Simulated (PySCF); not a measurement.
An unknown is described by computed data only.

Elements present: C, H and P. Monoisotopic mass: 146.0414 u.

| Quantity | Value |
| --- | --- |
| 13C NMR | chemical shifts (computed TMS as zero) by class: 111.5 (1 C), 84.2 (1 C), 30.1 (1 C), 16.3 (1 C), 12.1 (1 C), 6.0 (1 C) ppm [GIAO PBE0/pcSseg-1] |
| Valence photoelectron | vertical ionisation energy: 8.21 eV [ΔSCF wB97X-D/def2-SVPD] |
| UV, strongest line | among the 10 lowest singlet transitions: S7 at 6.86 eV (181 nm, f = 0.109) [TDDFT wB97X-D/def2-SVPD] |
| Rotational structure | rotational constants A, B, C: 1.297, 0.985, 0.595 GHz [PBE0-D3(BJ)/def2-SVP] |
| 1H NMR | chemical shifts (computed TMS as zero) by class: 3.17 (2 H), 2.06 (3 H), 1.44 (2 H), 1.20 (3 H), 1.06 (2 H) ppm [GIAO PBE0/pcSseg-1] |
| NMR, other nuclei | isotropic shieldings of nuclei other than C and H, by class: 357 (1 P), 484 (1 P) ppm [GIAO PBE0/pcSseg-1] |

Electronic properties: PySCF, gas phase, density fitting. Levels stand in brackets. The structure is a single PBE0-D3(BJ)/def2-SVP conformer in the gas phase; no vibrational or solvent corrections. Each NMR value is the plain mean over a class of atoms that symmetry, rotation or inversion makes alike.

Problem. Which formula fits the mass and the elements?

Solution. C6H12P2 (calculated 146.0414). No other formula that holds each of these elements comes within 0.0003 u with a fitting electron parity and a possible valence count.

Problem. Propose a structure and show how it fits.

Solution. Numbering: `[CH3:1][C:2]#[C:3][P:4]([CH2:5][CH3:6])[CH2:7][PH2:8]`. 6 carbons fall into 6 classes; from least to most shielded: alkyne carbon [C2] (111.5 ppm), alkyne carbon [C3] (84.2 ppm), sp3 carbon bound to phosphorus [C5] (30.1 ppm), sp3 carbon bound to phosphorus [C7] (16.3 ppm), methyl carbon [C6] (12.1 ppm), propargylic carbon [C1] (6.0 ppm). Hydrogen classes from least to most shielded: 2 H on a phosphine phosphorus, P8 (3.17 ppm), 3 H on a propargylic carbon, C1 (2.06 ppm), 2 H on an sp3 carbon bound to phosphorus, C5 (1.44 ppm), 3 H on a methyl carbon, C6 (1.20 ppm), 2 H on an sp3 carbon bound to phosphorus, C7 (1.06 ppm). The other shieldings belong to: 357 ppm, phosphine phosphorus [P4]; 484 ppm, phosphine phosphorus [P8]. The first electron is taken from the HOMO, whose largest Löwdin shares are 0.43 on a phosphine phosphorus, 0.16 on an alkyne carbon, 0.15 on an alkyne carbon and 0.08 on an sp3 carbon bound to phosphorus. The optimised geometry has point group C1 and is an asymmetric top. Structure: `CC#CP(CC)CP`. Computed isomers that give other values at the same levels: `CP(P)C1=CCCC1` (rotational constant A: 2.477 GHz; this holds for the one conformer computed); `C=[P@]1(P)CC=C(C)C1` (13C chemical shifts (computed TMS as zero) by class: 146.7 (1 C), 130.2 (1 C), 47.3 (1 C), 41.2 (1 C), 22.5 (1 C), 10.6 (1 C) ppm); `C#CP(P)C(C)(C)C` (rotational constant A: 1.576 GHz; this holds for the one conformer computed). The assignments are read from this structure; whether some other isomer fits the data as well wasn't checked.

The values belong to the conformer `[CH3:1][C:2]#[C:3][P:4]([CH2:5][CH3:6])[CH2:7][PH2:8]`: C3–P4–C5–C6 -70°, C3–P4–C7–P8 69°, H–P8–C7–P4 44°, H–P8–C7–P4 -50°.

Wall times with 20 atoms in the input: PBE0/pcSseg-1 NMR shielding (2 runs), 42 to 56 s each; PBE0-D3(BJ)/def2-SVP geometry optimisation (3 runs), 2 min each; TDDFT wB97X-D/def2-SVPD, 4 min. They ran on one thread of Arm Neoverse V1 or Arm Neoverse V2. Each time covers all that its run computed. The hosts were shared, so the times are rough.
